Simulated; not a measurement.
Reactions of `BC1BOCO1`.

Program: an electronic-structure code. Geometries: PBE0-D4/def2-TZVP. ΔE: electronic, gas phase. CBS: MP2 limit from def2 TZ/QZ plus the TZ coupled-cluster correction, frozen cores. This one scheme is used for every species. DFT in def2-TZVPP. B3LYP here is the variant with VWN-RPA as its local correlation; programs differ in this. For As outer-core shells are correlated without core-valence functions, which leaves a few kJ/mol of doubt a bond. Scalar relativity is left out up to krypton. One conformer a species, not always the lowest. Close contacts that the SMILES don't draw, and that count in the energies: H···B 1.36 Å in `B[As](C)[SiH3]`.

```
                                                          reaction  CCSD/CBS(def2) (eV)  PBE0-D4 (eV)  PBE-D4 (eV)  B3LYP-D4 (eV)
                   `BC1BOCO1` + `C=C(N)O` → `BOC(=C)N` + `B1COCO1`                -1.10         -1.05        -1.06          -1.15
  `BC1BOCO1` + `[CH2]1[NH][AlH]1` → `B[N]1[CH2][AlH]1` + `B1COCO1`                -1.25         -1.25        -1.23          -1.30
`BC1BOCO1` + `[OH][Al]([OH])[F]` → `B[O][Al]([OH])[F]` + `B1COCO1`                -1.26         -1.20        -1.15          -1.29
                     `BC1BOCO1` + `C=C=CN` → `BNC=C=C` + `B1COCO1`                -1.41         -1.38        -1.37          -1.43
                             `BC1BOCO1` + `BO` → `BOB` + `B1COCO1`                -0.96         -0.85        -0.78          -0.93
        `BC1BOCO1` + `C[AsH][SiH3]` → `B[As](C)[SiH3]` + `B1COCO1`                -0.16         -0.39        -0.46          -0.12
```

**Question.** Give the CCSD(T)/CBS values in the same order. (Estimate.)

**Answer.** The program gave: -1.11, -1.25, -1.23, -1.41, -0.93, -0.27 eV.

Largest T1 diagnostic: 0.015, for `[CH2]1[NH][AlH]1`.

Wall-clock times of runs on species here (5 to 12 atoms): PBE-D4/def2-TZVPP single point (14 runs), 0.75 to 4 s each; B3LYP-D4/def2-TZVPP single point (14 runs), 0.85 to 6 s each; PBE0-D4/def2-TZVP relaxation (14 runs), 3.9 to 41 s each; PBE0-D4/def2-TZVP vibrational analysis (11 runs), 13 s to 3.3 min each. They ran on 2 to 4 threads of various Arm Neoverse and Intel Xeon processors (where recorded). Some hosts were shared with other jobs. The program was a development build.
